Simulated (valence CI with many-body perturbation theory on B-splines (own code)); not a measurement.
E1 transitions of Fl109+

Calculated by valence CI with perturbative core correlation (CI+MBPT): three valence electrons over a frozen Dirac-Fock core [He], a basis of 11 s, 11 p, 9 d, 7 f, 5 g, 2 h, 1 i functions for each j, with the one-electron correlation potential Σ1 (screened to all orders), the two-electron term Σ2, the three-electron term Σ3, Breit, model QED; selected single and double excitations, second order for the rest (own B-spline code, finite nucleus).

The last digits are not significant, and no measured levels were compared; by estimate large intervals hold to a few tenths of a per cent, small ones and those within an open d or f shell to about a per cent. The start configuration was taken from a lighter ion of the sequence.

Lines 51 to 100 of 296 in falling wavelength, among levels below 382260 × 10³ cm⁻¹, chosen from the strongest by gf and those to the six lowest levels. Wavelengths and rates use the calculated energies. Electric multipoles are in the length gauge, E1 and E2 with the static RPA response of the core. Weak lines are less certain than strong ones. Lines between different terms over intervals too small for the method are left out, as are lines whose strength nearly cancels. The highest levels of a list are the least certain.

Levels are named by their leading jj configuration (3d3/2^4 stands for four electrons in 3d with j = 3/2), which in mixed levels can hold well under half, so a name can repeat and another be missing. Letters in brackets count levels of one name in rising energy.

| λ vac (nm) | Upper | Lower | A (s⁻¹) | S (a.u.) with core polarisation | S without |
| --- | --- | --- | --- | --- | --- |
| 0.3232 | (2s^2 3d3/2) J=3/2 | (2s^2 3p1/2) J=1/2 | 1.25e+14 | 8.30e-03 | 8.30e-03 |
| 0.3217 | (2p1/2^2 3p3/2) J=3/2 | (2p1/2^2 3s) J=1/2 | 1.85e+14 | 1.22e-02 | 1.22e-02 |
| 0.3217 | (2s 2p1/2 3d3/2) J=3/2 [a] | (2s 2p1/2 3p1/2) J=1/2 [a] | 1.29e+14 | 8.51e-03 | 8.51e-03 |
| 0.3212 | (2s 2p1/2 3d3/2) J=5/2 | (2s 2p1/2 3p1/2) J=3/2 | 1.38e+14 | 1.35e-02 | 1.35e-02 |
| 0.3196 | (2s 2p1/2 3d3/2) J=3/2 [b] | (2s 2p1/2 3p1/2) J=3/2 | 5.96e+13 | 3.84e-03 | 3.84e-03 |
| 0.3194 | (2s 2p1/2 3p3/2) J=3/2 [a] | (2s 2p1/2 3s) J=1/2 [a] | 1.69e+14 | 1.09e-02 | 1.09e-02 |
| 0.3192 | (2s 2p1/2 3p3/2) J=5/2 | (2s 2p1/2 3s) J=3/2 | 1.92e+14 | 1.85e-02 | 1.85e-02 |
| 0.3191 | (2s^2 3p3/2) J=3/2 | (2s^2 3s) J=1/2 | 1.92e+14 | 1.23e-02 | 1.23e-02 |
| 0.3179 | (2s 2p1/2 3p3/2) J=3/2 [b] | (2s 2p1/2 3s) J=3/2 | 8.54e+13 | 5.42e-03 | 5.42e-03 |
| 0.1783 | (2p1/2^2 4p1/2) J=1/2 | (2p1/2^2 3d3/2) J=3/2 | 2.57e+14 | 1.44e-03 | 1.44e-03 |
| 0.1783 | (2s 2p1/2 4p1/2) J=1/2 [a] | (2s 2p1/2 3d3/2) J=3/2 [a] | 2.48e+14 | 1.39e-03 | 1.39e-03 |
| 0.1782 | (2s 2p1/2 4p1/2) J=3/2 | (2s 2p1/2 3d3/2) J=5/2 | 1.92e+14 | 2.15e-03 | 2.15e-03 |
| 0.1781 | (2s^2 4p1/2) J=1/2 | (2s^2 3d3/2) J=3/2 | 2.52e+14 | 1.40e-03 | 1.40e-03 |
| 0.1778 | (2s 2p1/2 4p1/2) J=1/2 [b] | (2s 2p1/2 3d3/2) J=3/2 [b] | 1.46e+14 | 8.11e-04 | 8.11e-04 |
| 0.1776 | (2s 2p1/2 4s) J=3/2 | (2s 2p1/2 3p3/2) J=3/2 [b] | 1.42e+14 | 1.58e-03 | 1.58e-03 |
| 0.1774 | (2p1/2^2 4s) J=1/2 | (2p1/2^2 3p3/2) J=3/2 | 6.56e+14 | 3.61e-03 | 3.61e-03 |
| 0.1773 | (2s 2p1/2 4s) J=1/2 [a] | (2s 2p1/2 3p3/2) J=3/2 [a] | 6.41e+14 | 3.53e-03 | 3.53e-03 |
| 0.1772 | (2s 2p1/2 4s) J=1/2 [b] | (2s 2p1/2 3p3/2) J=1/2 | 2.76e+14 | 1.51e-03 | 1.51e-03 |
| 0.1772 | (2s 2p1/2 4s) J=3/2 | (2s 2p1/2 3p3/2) J=5/2 | 4.97e+14 | 5.46e-03 | 5.46e-03 |
| 0.1771 | (2s^2 4s) J=1/2 | (2s^2 3p3/2) J=3/2 | 6.63e+14 | 3.63e-03 | 3.63e-03 |
| 0.1771 | (2s 2p1/2 4s) J=1/2 [b] | (2s 2p1/2 3p3/2) J=3/2 [b] | 3.69e+14 | 2.02e-03 | 2.02e-03 |
| 0.1598 | (2s 2p1/2 4p3/2) J=5/2 | (2s 2p1/2 3d5/2) J=7/2 | 7.67e+13 | 9.27e-04 | 9.27e-04 |
| 0.1531 | (2s 2p1/2 4f5/2) J=3/2 | (2s 2p1/2 3d5/2) J=3/2 | 1.04e+14 | 7.33e-04 | 7.33e-04 |
| 0.1530 | (2s 2p1/2 4f5/2) J=5/2 [b] | (2s 2p1/2 3d5/2) J=5/2 [b] | 8.38e+13 | 8.88e-04 | 8.88e-04 |
| 0.1530 | (2p1/2^2 4f5/2) J=5/2 | (2p1/2^2 3d5/2) J=5/2 | 1.29e+14 | 1.37e-03 | 1.37e-03 |
| 0.1528 | (2s 2p1/2 4f5/2) J=5/2 [a] | (2s 2p1/2 3d5/2) J=5/2 [a] | 1.21e+14 | 1.28e-03 | 1.28e-03 |
| 0.1527 | (2s^2 4f5/2) J=5/2 | (2s^2 3d5/2) J=5/2 | 1.29e+14 | 1.36e-03 | 1.36e-03 |
| 0.1527 | (2s 2p1/2 4f5/2) J=7/2 | (2s 2p1/2 3d5/2) J=7/2 | 1.20e+14 | 1.68e-03 | 1.68e-03 |
| 0.1509 | (2s 2p1/2 4f7/2) J=7/2 [a] | (2s 2p1/2 3d5/2) J=5/2 [b] | 1.17e+14 | 1.59e-03 | 1.59e-03 |
| 0.1504 | (2s 2p1/2 4f7/2) J=5/2 | (2s 2p1/2 3d5/2) J=3/2 | 1.77e+15 | 1.78e-02 | 1.78e-02 |
| 0.1503 | (2p1/2^2 4f7/2) J=7/2 | (2p1/2^2 3d5/2) J=5/2 | 2.00e+15 | 2.68e-02 | 2.68e-02 |
| 0.1502 | (2s 2p1/2 4f7/2) J=7/2 [b] | (2s 2p1/2 3d5/2) J=5/2 [b] | 1.73e+15 | 2.32e-02 | 2.32e-02 |
| 0.1502 | (2s 2p1/2 4f7/2) J=5/2 | (2s 2p1/2 3d5/2) J=5/2 [b] | 2.03e+14 | 2.04e-03 | 2.04e-03 |
| 0.1500 | (2s 2p1/2 4f7/2) J=7/2 [a] | (2s 2p1/2 3d5/2) J=5/2 [a] | 1.88e+15 | 2.51e-02 | 2.51e-02 |
| 0.1500 | (2s^2 4f7/2) J=7/2 | (2s^2 3d5/2) J=5/2 | 2.00e+15 | 2.66e-02 | 2.66e-02 |
| 0.1500 | (2s 2p1/2 4f7/2) J=9/2 | (2s 2p1/2 3d5/2) J=7/2 | 2.00e+15 | 3.32e-02 | 3.32e-02 |
| 0.1499 | (2s 2p1/2 4f7/2) J=7/2 [b] | (2s 2p1/2 3d5/2) J=7/2 | 1.65e+14 | 2.20e-03 | 2.20e-03 |
| 0.1494 | (2s 2p1/2 4f7/2) J=7/2 [b] | (2s 2p1/2 3d5/2) J=5/2 [a] | 1.06e+14 | 1.40e-03 | 1.40e-03 |
| 0.1442 | (2p1/2^2 4d3/2) J=3/2 | (2p1/2^2 3p3/2) J=3/2 | 1.89e+14 | 1.12e-03 | 1.12e-03 |
| 0.1439 | (2s 2p1/2 4d3/2) J=3/2 [a] | (2s 2p1/2 3p3/2) J=3/2 [a] | 1.77e+14 | 1.04e-03 | 1.04e-03 |
| 0.1439 | (2s 2p1/2 4d3/2) J=5/2 | (2s 2p1/2 3p3/2) J=5/2 | 1.64e+14 | 1.44e-03 | 1.44e-03 |
| 0.1437 | (2s^2 4d3/2) J=3/2 | (2s^2 3p3/2) J=3/2 | 1.89e+14 | 1.11e-03 | 1.11e-03 |
| 0.1406 | (2s 2p1/2 4f5/2) J=5/2 [a] | (2s 2p1/2 3d3/2) J=3/2 [b] | 1.59e+14 | 1.31e-03 | 1.31e-03 |
| 0.1401 | (2s 2p1/2 4f5/2) J=3/2 | (2s 2p1/2 3d3/2) J=1/2 | 1.52e+15 | 8.25e-03 | 8.25e-03 |
| 0.1400 | (2s 2p1/2 4f5/2) J=5/2 [b] | (2s 2p1/2 3d3/2) J=3/2 [b] | 1.41e+15 | 1.14e-02 | 1.14e-02 |
| 0.1400 | (2s 2p1/2 4f5/2) J=3/2 | (2s 2p1/2 3d3/2) J=3/2 [b] | 4.64e+14 | 2.51e-03 | 2.51e-03 |
| 0.1399 | (2p1/2^2 4f5/2) J=5/2 | (2p1/2^2 3d3/2) J=3/2 | 2.03e+15 | 1.65e-02 | 1.65e-02 |
| 0.1398 | (2s 2p1/2 4f5/2) J=5/2 [a] | (2s 2p1/2 3d3/2) J=3/2 [a] | 1.86e+15 | 1.51e-02 | 1.51e-02 |
| 0.1397 | (2s 2p3/2 3p1/2) J=5/2 | (2s 2p1/2 3d3/2) J=3/2 [b] | 1.51e+14 | 1.22e-03 | 1.22e-03 |
| 0.1397 | (2s^2 4f5/2) J=5/2 | (2s^2 3d3/2) J=3/2 | 2.01e+15 | 1.62e-02 | 1.62e-02 |

Time and hardware: the calculation behind this took 1.8 min on one thread of Arm Neoverse V1. The host was shared, so the time is rough.
